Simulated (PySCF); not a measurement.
Predicted microwave data (PySCF, PBE0-D3(BJ)/def2-SVP geometry optimisation, gas phase) for one isomer of C9H10O2:

* Rotational constants: A = 2061, B = 835.0, C = 598.7 MHz
* Dipole components: |μa| = 0.29 D, |μb| = 1.35 D, |μc| = 0.03 D
* Inertial defect: -6.34 u·Å²
* κ: -0.68

Question: Which structure is it? (One computed conformer of each.)
A. `[CH3:1][CH2:2][c:3]1[cH:4][cH:5][cH:6][c:7]([C:8](=[O:9])[OH:10])[cH:11]1` with C1–C2–C3–C4 90°, C6–C7–C8–O9 179°, C7–C8–O10–H 180° (3-ethylbenzoic acid)
B. `[CH3:1][CH2:2][O:3][C:4](=[O:5])[c:6]1[cH:7][cH:8][cH:9][cH:10][cH:11]1` with C1–C2–O3–C4 84°, C2–O3–C4–O5 1°, O3–C4–C6–C7 180°
C. `[CH3:1][O:2][C:3](=[O:4])[c:5]1[cH:6][cH:7][cH:8][cH:9][c:10]1[CH3:11]` with C1–O2–C3–O4 0°, O2–C3–C5–C6 -2° (methyl o-toluate)

Answer: C. It is COC(=O)c1ccccc1C, an asymmetric top. The candidates at the same level (rigid rotor, commonest isotopes):

| SMILES | A (MHz) | B (MHz) | C (MHz) | μa (D) | μb (D) | μc (D) | Δ (u·Å²) | point group | rotor |
| --- | --- | --- | --- | --- | --- | --- | --- | --- | --- |
| CCc1cccc(C(=O)O)c1 | 2027 | 701.6 | 546.1 | 0.82 | 1.51 | 0.23 | -44.24 | C1 | asymmetric top |
| CCOC(=O)c1ccccc1 | 2989 | 610.8 | 532.1 | 0.31 | 1.75 | 0.12 | -46.81 | C1 | near-prolate asymmetric top |
| COC(=O)c1ccccc1C | 2061 | 835.0 | 598.7 | 0.29 | 1.35 | 0.03 | -6.34 | – | asymmetric top |

`CCc1cccc(C(=O)O)c1` has B 16 % too low; `CCOC(=O)c1ccccc1` has A 45 % too high. No structure here is proved a minimum.

Time and hardware: 3 timed runs behind this (PBE0-D3(BJ)/def2-SVP geometry optimisation; inputs of 21 atoms) took 3.3 to 10 min of wall time each, on one thread of Arm Neoverse V1 (where recorded). Some hosts were shared with other jobs, which can slow a run.
